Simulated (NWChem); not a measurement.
|  | SMILES | formula | geometry optimised at |
|---|---|---|---|
| A | C[SiH2]O[SiH3] | CH8OSi2 | PBE0/def2-SVP |
| B | c1sccn1 | C3H3NS | PBE0/def2-SVP |
| C | CO/C(F)=C/F | C3H4F2O | PBE0/def2-SVP |
| D | FB(S)S | BH2S2F | PBE0/def2-SVP |

Task: Rank by dipole moment, lowest first, as NWChem gives it at PBE0/6-311++G**. Flexible species stand in one conformer each, which need not be the lowest.

Result: A (0.53 D), B (1.65 D), D (2.50 D), C (2.77 D)
